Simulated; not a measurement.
Basis sets compared for Cr(NMe3)2Cl3 (C₆H₁₈Cl₃CrN₂). Charge 0, multiplicity 4. Geometry r2SCAN-D4/def2-SVP. The program on 2 threads of AMD EPYC 7R13 on a shared host and a share (18 GiB) of an NVIDIA H100 80GB HBM3; times are rough, and most runs start from earlier orbitals.

Cartesian coordinates in Å:
```
Cr 0.001 -0.011 0.005
N 0.586 -0.859 -1.912
C -0.612 -0.890 -2.777
C 1.638 -0.033 -2.546
C 1.109 -2.235 -1.757
H -0.353 -1.314 -3.765
H -0.993 0.132 -2.905
H -1.382 -1.512 -2.301
H 1.252 0.977 -2.729
H 2.502 0.027 -1.871
H 1.945 -0.497 -3.502
H 1.995 -2.215 -1.109
H 0.342 -2.871 -1.297
H 1.382 -2.636 -2.751
N -0.595 0.862 1.908
C -2.030 1.205 1.819
C -0.392 -0.088 3.025
C 0.193 2.082 2.189
H -2.378 1.625 2.781
H -2.604 0.296 1.589
H -2.177 1.944 1.019
H -1.004 -0.983 2.864
H 0.666 -0.379 3.065
H -0.681 0.400 3.975
H 1.258 1.818 2.233
H 0.036 2.815 1.388
H -0.124 2.512 3.158
Cl -1.274 -1.845 0.437
Cl -0.391 1.996 -1.021
Cl 2.084 -0.321 0.788
```

The 6-31G sets use Cartesian d functions. Single mean-field runs in def2-TZVP are fitted with def2-universal-jkfit.

Binding counts from free atoms (Cr septet, N quartet, C triplet, H doublet, Cl doublet) in the same basis, without a counterpoise term.

```csv
level,functions,energy (Eh),HOMO (eV),LUMO (eV),binding per atom (eV),wall time
HF/STO-3G,103,-2738.9403,-8.38,6.15,3.70,1.4 s
HF/6-31G,176,-2768.2423,-11.17,0.95,2.65,1.9 s
PBE-D4/def2-SVP,287,-2772.1928,-4.71,-3.98,3.94,4.2 s
PBE0-D4/def2-SVP,287,-2772.3772,-6.99,-3.30,3.86,4.2 s
```

**Question.** Estimate the rows for PBE-D4/def2-TZVP (with forces), PBE0-D4/def2-TZVP (with forces).

**Answer.** 
| level | functions | energy (Eh) | HOMO (eV) | LUMO (eV) | binding per atom (eV) | wall time |
| --- | --- | --- | --- | --- | --- | --- |
| PBE-D4/def2-TZVP (with forces) | 512 | -2773.1957 | -4.82 | -4.08 | 3.89 | 6.5 s |
| PBE0-D4/def2-TZVP (with forces) | 512 | -2773.3631 | -7.06 | -3.23 | 3.82 | 6.5 s |
